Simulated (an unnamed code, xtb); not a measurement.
# Two isomers of CH5FNSi+

We compare I, `C=[NH+][SiH2]F`, a singlet, with II, `C[Si](=[NH2+])F`, a singlet. Both are isolated ions in the gas phase, relaxed with B3LYP-D3(BJ)/def2-SVP; the shapes shown needn't be the lowest conformers.

I (Å):

```yaml
atoms:
  - { symbol: C, position_ang: [1.6329, -1.1484, -1.6963] }
  - { symbol: F, position_ang: [3.3481, 0.1037, 0.2712] }
  - { symbol: N, position_ang: [1.0906, -0.1567, -1.0899] }
  - { symbol: Si, position_ang: [1.9335, 0.8663, 0.2384] }
  - { symbol: H, position_ang: [1.0848, -1.7069, -2.4655] }
  - { symbol: H, position_ang: [2.6596, -1.4375, -1.4379] }
  - { symbol: H, position_ang: [0.1280, 0.0756, -1.3665] }
  - { symbol: H, position_ang: [2.0203, 2.2215, -0.3255] }
  - { symbol: H, position_ang: [1.1309, 0.6481, 1.4509] }
```

II (Å):

```xyz
9

C    -0.1574   -0.0169    1.1293
F    -2.5255    1.2362   -0.0715
N    -1.6480    2.5056    2.1495
Si   -1.4478    1.2627    1.0874
H     0.4209    0.0191    0.1896
H     0.5170    0.1292    1.9869
H    -0.6333   -1.0108    1.1941
H    -1.0417    2.6701    2.9539
H    -2.3979    3.1955    2.0690
```

Runs give these differences E(II) − E(I): GFN2-xTB −10.2 kcal/mol; HF/STO-3G −16.3 kcal/mol (at GFN2-xTB geometries); r2SCAN-D4/def2-SVP −18.3 kcal/mol (at GFN2-xTB geometries).

Task: Estimate E(II) − E(I) at the level CCSD(T)/def2-TZVP.

Result: Calculated at CCSD(T)/def2-TZVP: E(II) − E(I) = −17.3 kcal/mol, so structure II lies lower.

The same difference at several levels:

```json
{"level": "GFN2-xTB", "geometry": "GFN2-xTB", "E(II) − E(I) (kcal/mol)": "−10.2", "departure from the last row (kcal/mol)": "+7.1", "job, with rough time for the two": "optimisation"}
{"level": "HF/STO-3G", "geometry": "GFN2-xTB", "E(II) − E(I) (kcal/mol)": "−16.3", "departure from the last row (kcal/mol)": "+1.0", "job, with rough time for the two": "single point, 0.62 s"}
{"level": "r2SCAN-D4/def2-SVP", "geometry": "GFN2-xTB", "E(II) − E(I) (kcal/mol)": "−18.3", "departure from the last row (kcal/mol)": "−1.0", "job, with rough time for the two": "single point, 4.2 s"}
{"level": "B3LYP-D3(BJ)/def2-SVP", "geometry": "B3LYP-D3(BJ)/def2-SVP", "E(II) − E(I) (kcal/mol)": "−14.7", "departure from the last row (kcal/mol)": "+2.5", "job, with rough time for the two": "optimisation, 1.7 min"}
{"level": "HF/def2-TZVP", "geometry": "B3LYP-D3(BJ)/def2-SVP", "E(II) − E(I) (kcal/mol)": "−11.5", "departure from the last row (kcal/mol)": "+5.8", "job, with rough time for the two": "part of the CCSD(T) run"}
{"level": "MP2/def2-TZVP", "geometry": "B3LYP-D3(BJ)/def2-SVP", "E(II) − E(I) (kcal/mol)": "−21.1", "departure from the last row (kcal/mol)": "−3.8", "job, with rough time for the two": "part of the CCSD(T) run"}
{"level": "CCSD(T)/def2-TZVP", "geometry": "B3LYP-D3(BJ)/def2-SVP", "E(II) − E(I) (kcal/mol)": "−17.3", "departure from the last row (kcal/mol)": "", "job, with rough time for the two": "single point, 88 s"}
```

As drawn, II has 1 C–Si, 1 N=Si, 1 C–H, 1 N–H in place of 1 C=N, 1 N–Si, 2 Si–H.

The levels shown agree on the order. The largest departure from CCSD(T)/def2-TZVP is that of GFN2-xTB, 7.1 kcal/mol.

With harmonic frequencies from B3LYP-D3(BJ)/def2-SVP (ideal gas, rigid rotor, one conformer each, 298.15 K, 1 atm): on the last row, ΔE + ΔZPE = −16.2, ΔH = −15.8, ΔG = −16.7 kcal/mol.

The correlated steps freeze 8 core orbitals. Run with the unnamed code, xtb 6.7.1; the last row on 2 threads of AMD EPYC 7R43 64-Core Processor (Zen 3) on a shared host.
